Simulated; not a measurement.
Reactions of CH6N2Si (`N=C[SiH2]N`).

Calculated with an electronic-structure code (gas phase, PBE0-D4/def2-TZVP geometries, no zero-point term in ΔE). CCSD(T)/CBS is the MP2 limit (def2-TZVPP, def2-QZVPP) plus CCSD(T) − MP2 in def2-TZVPP, frozen cores. This one scheme is used for every species, atoms too. Functionals use def2-TZVPP. B3LYP here is the variant with VWN-RPA as its local correlation; programs differ in this. Open shells (•) are unrestricted, without spin–orbit coupling. Spin–orbit coupling would lower the free atoms: a little for C, Si. For Br, Ge outer-core shells are correlated without core-valence functions, so the limit isn't a true one: a few kJ/mol of doubt a bond, and 10 to 20 or more in all where bonds break to atoms. Scalar relativity is left out up to krypton. One conformer a species, not always the lowest.

```
                                                          reaction  PBE-D4 (kcal/mol)  CCSD/CBS(def2) (kcal/mol)  B3LYP-D4 (kcal/mol)  HF/CBS(def2) (kcal/mol)
                                   `N=C[SiH2]N` → `C=N` + `N[SiH]`               34.1                       34.9                 33.6                     33.1
       `N=C[SiH2]N` + `N[SiH](O)Cl` → `N[SiH2]O[SiH](N)Cl` + `C=N`              -28.9                      -32.8                -33.0                    -35.9
                       `N=C[SiH2]N` + `CBr` → `N=C[SiH2]CBr` + NH₃               11.2                       12.6                 12.9                     17.4
                       `N=C[SiH2]N` + `CCO` → `CCO[SiH2]N` + `C=N`              -25.4                      -29.0                -28.6                    -31.7
                             `N=C[SiH2]N` → C• + 6 H• + 2 N• + Si•              858.6                      828.6                847.1                    581.2
            `N=C[SiH2]N` + `N[SiH2]N` → `N=C[SiH](N)N` + `N[SiH3]`               -1.4                       -1.6                 -1.7                     -1.0
         `N=C[SiH2]N` + `N[SiH](O)O` → `N[SiH2]O[SiH](N)O` + `C=N`              -29.9                      -33.2                -33.4                    -35.3
`N=C[SiH2]N` + `[NH2][GeH2][OH]` → `N[SiH2][O][GeH2][NH2]` + `C=N`              -30.5                      -34.2                -34.1                    -36.8
                       `N=C[SiH2]N` + CH₃NH₂ → `CNC=N` + `N[SiH3]`               -7.6                       -3.8                 -6.5                     -5.5
                           `N=C[SiH2]N` + BH₃ → `B[SiH2]C=N` + NH₃               10.3                       15.9                 15.3                     20.1
```

Problem. Give the CCSD(T)/CBS values in the same order. (An estimate is asked.)

Solution. Computed: 35.3, -32.4, 11.9, -28.6, 842.1, -1.6, -33.0, -33.9, -4.0, 15.3 kcal/mol.

Largest T1 diagnostic: 0.015, for `N[SiH]`.

Wall times of runs on species here (4 to 14 atoms): PBE-D4/def2-TZVPP single point (21 runs), 0.65 to 7 s each on 2 to 4 threads, plus one NVIDIA H100 GPU for 3 of the runs; PBE0-D4/def2-TZVPP single point (21 runs), 0.45 to 4.7 s each on 2 to 4 threads, plus one NVIDIA H100 GPU for 3 of the runs; CCSD(T)/def2-TZVPP single point (21 runs), 0.85 s to 6.5 min each on 2 to 4 threads, plus one NVIDIA H100 GPU for 5 of the runs; CCSD(T)/def2-QZVPP single point (7 runs), 4.6 to 49 s each on 2 to 4 threads, plus one NVIDIA H100 GPU for 2 of the runs; PBE0-D4/def2-TZVP relaxation (21 runs), 2 to 77 s each on 2 to 4 threads, plus one NVIDIA H100 GPU for 3 of the runs; PBE0-D4/def2-TZVP vibrational analysis (15 runs), 3.5 s to 2.3 min each on 2 to 4 threads. They ran on various AMD EPYC and Arm Neoverse processors (where recorded). Some hosts and some GPUs were shared with other jobs. The program was a development build.
